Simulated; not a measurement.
The numbers below are computed, except where a source is named.
Isoelectronic series with 18 electrons, each ion in its NIST ground configuration. Code: a radial shooting solver on a logarithmic mesh with Libxc functionals. Model: Dirac Kohn-Sham, PBE, spin-unpolarised, spherical densities, point nucleus. Total energies (hartree) and mean radii <r> (bohr):

| ion | configuration | E (hartree) | 3p3/2 | 3p1/2 | 3s1/2 |
|---|---|---|---|---|---|
| Db87+ | [Ar] | -29533.7303 | 0.1234 | 0.1050 | 0.1133 |
| Sg88+ | [Ar] | -30252.8063 | 0.1220 | 0.1033 | 0.1116 |
| Bh89+ | [Ar] | -30987.5329 | 0.1206 | 0.1016 | 0.1098 |
| Hs90+ | [Ar] | -31738.5331 | 0.1193 | 0.09997 | 0.1081 |
| Mt91+ | [Ar] | -32506.4828 | 0.1179 | 0.09834 | 0.1064 |
| Ds92+ | [Ar] | -33292.1173 | 0.1166 | 0.09672 | 0.1047 |

Timing: 6 timed runs behind this needed 0.06 to 0.07 s of wall time each (median 0.06 s), on one thread (processor not recorded).
